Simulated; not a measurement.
All-electron atom: the einsteinium ion Es74+ in [Ar] 3d7. Method: scalar-relativistic Kohn-Sham, PBEsol, spin-polarised, spherical densities, finite nucleus; open shells are filled with parallel spins first (spin-orbit coupling, left out, can overturn this in heavy ions); Fermi nuclear charge, rms radius 5.85 fm (estimated from 0.836 A^(1/3) + 0.57 fm); computed with a radial shooting solver on a logarithmic mesh with Libxc functionals.

Normalised radial functions P(r) = r R(r), r in bohr:

r	3s down
0.000509	0.4818
0.0006317	0.5525
0.000784	0.6306
0.0009653	0.7125
0.001198	0.8035
0.001487	0.8987
0.001845	0.9947
0.00229	1.0865
0.00282	1.1637
0.0035	1.2220
0.004343	1.2441
0.00539	1.2124
0.00669	1.1063
0.008237	0.9139
0.01022	0.6031
0.01269	0.1730
0.01575	-0.3610
0.01939	-0.9258
0.02406	-1.4706
0.02986	-1.8298
0.03706	-1.8327
0.046	-1.3391
0.05664	-0.3725
0.07029	0.9704
0.08724	2.2756
0.1083	3.0728
0.1344	3.0642
0.1654	2.3797
0.2053	1.3947
0.2548	0.5970
0.3163	0.1760
0.3925	0.0330

3s down: eigenvalue -11994.5 eV, 2 radial nodes at r = 0.0137, 0.0604 bohr, <r> = 0.128 bohr, 90 % of the charge inside 0.188 bohr.

The calculation behind this took 0.13 s (wall time) on one thread (processor not recorded).
